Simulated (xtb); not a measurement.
Br3Pb (SMILES [Br][Pb-]([Br])[Br]), charge -1, singlet, geometry from GFN2-xTB (such geometries of metal compounds can be far from the true shape).

Input for xtb:
```
$ xtb mol.xyz --gfn 2 --chrg -1 --alpb chcl3 --json

# file mol.xyz
4

Pb     0.00381371    -0.00015158     0.64375725
Br     0.60057734    -2.35520043    -0.50687391
Br     1.73497476     1.70048433    -0.51263926
Br    -2.34448708     0.65507125    -0.48871810
```

**Question.** What is the computed total energy (GFN2-xTB with ALPB(chcl3) (xtb))?

**Answer.** -15.1119 Eh

**Question.** Estimate the partial charges in atom order that GFN2-xTB with ALPB(chcl3) returns for this input.

**Answer.** Pb1 0.69, Br2 -0.56, Br3 -0.56, Br4 -0.56

**Question.** Predict the HOMO-LUMO gap from GFN2-xTB with ALPB(chcl3).

**Answer.** 5.39 eV
